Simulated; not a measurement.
The curium ion Cm3+, configuration [Rn] 5f6.75 6d0.25 (fractional occupations, a model configuration). All-electron calculation, scalar-relativistic Kohn-Sham, HCTH/407, spin-unpolarised, spherical densities, point nucleus. Program: a radial shooting solver on a logarithmic mesh with Libxc functionals.

Unscreened Slater integrals over Kohn-Sham orbitals (hartree).

| integral | value |
|---|---|
| F0(6d,6d) | 0.37813 |
| F2(6d,6d) | 0.20321 |
| F4(6d,6d) | 0.13621 |
| F0(6d,5f) | 0.46237 |
| F2(6d,5f) | 0.15547 |
| F4(6d,5f) | 0.083212 |
| G1(6d,5f) | 0.085621 |
| G3(6d,5f) | 0.065953 |
| G5(6d,5f) | 0.050212 |
| F0(6d,6p) | 0.43635 |
| F2(6d,6p) | 0.21043 |
| G1(6d,6p) | 0.22982 |
| G3(6d,6p) | 0.14483 |
| F0(6d,6s) | 0.45585 |
| G2(6d,6s) | 0.11237 |
| F0(5f,5f) | 0.77359 |
| F2(5f,5f) | 0.38431 |
| F4(5f,5f) | 0.25063 |
| F6(5f,5f) | 0.18386 |
| F0(5f,6p) | 0.61925 |
| F2(5f,6p) | 0.27617 |
| G2(5f,6p) | 0.18166 |
| G4(5f,6p) | 0.13454 |
| F0(5f,6s) | 0.71040 |
| G3(5f,6s) | 0.22456 |
| F0(6p,6p) | 0.54999 |
| F2(6p,6p) | 0.30200 |
| F0(6p,6s) | 0.59999 |
| G1(6p,6s) | 0.37227 |
| F0(6s,6s) | 0.67451 |

Derived for the open shells (J is the average intra-shell exchange parameter used in DFT+U). 5f: F4/F2 = 0.652, F6/F2 = 0.478, J = (286 F2 + 195 F4 + 250 F6)/6435 = 0.03182 hartree. 6d: Racah B = F2/49 - 5 F4/441 = 0.002603 hartree, C = 35 F4/441 = 0.01081 hartree, C/B = 4.15, F4/F2 = 0.670, J = (F2 + F4)/14 = 0.02424 hartree.

Cost: the calculation behind this took 0.2 s (wall time) on one thread (processor not recorded).
